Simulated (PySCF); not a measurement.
## Structure revision by computed shifts

A compound C$_{5}$H$_{10}$N$_{2}$OSi gives the data below (simulated from a calculation) and was assigned the structure `COCc1cncn1[SiH3]`.

13C{1H} NMR (computed): δ 148.1 (CH), 142.3 (CH), 127.5 (CH), 61.4 (CH2), 19.6 (CH3).

1H NMR (400 MHz, computed): δ 7.36 (m, 1H), 7.32 (m, 1H), 7.07 (m, 1H), 5.06 (s, 2H), 3.39 (q, 2H), 1.29 (t, 3H).

- structure optimised with PBE0-D3(BJ)/def2-SVP
- NMR shieldings at CAM-B3LYP/pcSseg-1/GIAO
- code: PySCF 2.14.0 with density-fitted response routines
- a single conformation, in vacuum, equivalent nuclei averaged, relativity neglected

Referencing at the same level of theory: 1H (31.33 ppm) and 13C (182.45 ppm) against TMS.

Question: Compare with the shifts computed for the proposed structure, pairing carbons in order of shift.

Answer: Atoms are numbered as in `[CH3:1][O:2][CH2:3][c:4]1[cH:5][n:6][cH:7][n:8]1[SiH3:9]`; H(Xn) means a hydrogen on atom n.

```
atom  computed for proposal  given list  difference
  C7                  149.8       148.1        +1.7
  C5                  139.7       142.3        -2.6
  C4                  139.4       127.5       +11.9
  C3                   67.1        61.4        +5.7
  C1                   56.5        19.6       +36.9
```

The rms difference is 17.6 ppm and the largest +36.9 ppm at C1 (methyl carbon bonded to O). The carbon types in order of shift don't match either: CH, CH, C, CH2, CH3 for the proposal against CH, CH, CH, CH2, CH3 in the data. The proposal doesn't fit.

Question: Which isomer fits?

Answer: `c1n([SiH2]OCC)cnc1`.

- Carbon types of the structure: 3 × CH, 1 × CH2, 1 × CH3, leaving 2 H on heteroatoms.
- δC 148.1: aromatic CH between two ring heteroatoms.
- δC 142.3, 127.5: aromatic CH next to a ring nitrogen.
- δC 61.4: sp3 CH2 bonded to O; deshielded by the electronegative neighbour.
- δH 3.39: hydrogen on an sp3 CH2 bonded to O; its carbon carries O, hence the downfield position.

Other isomers checked: COc1cccn1[SiH2]N (rms 24.3 ppm); CN[Si@@H](N)c1ccco1 (rms 27.8 ppm).

The shifts were computed for this structure.

Shifts are as computed, not scaled to solution data. Of 1211 compounds with measured shifts, 218 miss one by over three times the rms of a fit or turn the order of signals round; such compounds aren't used in these exercises. Multiplicities follow the n + 1 count of equivalent neighbours, as no J values were calculated; m marks all less simple cases, F and P coupling included.

Time and hardware: 4 timed runs behind this (CAM-B3LYP/pcSseg-1 NMR shielding; inputs of 19 atoms) took 83 s to 1.7 min of wall time each, on one thread of AMD EPYC or Arm Neoverse N1. The hosts were shared with other jobs, which can slow a run.
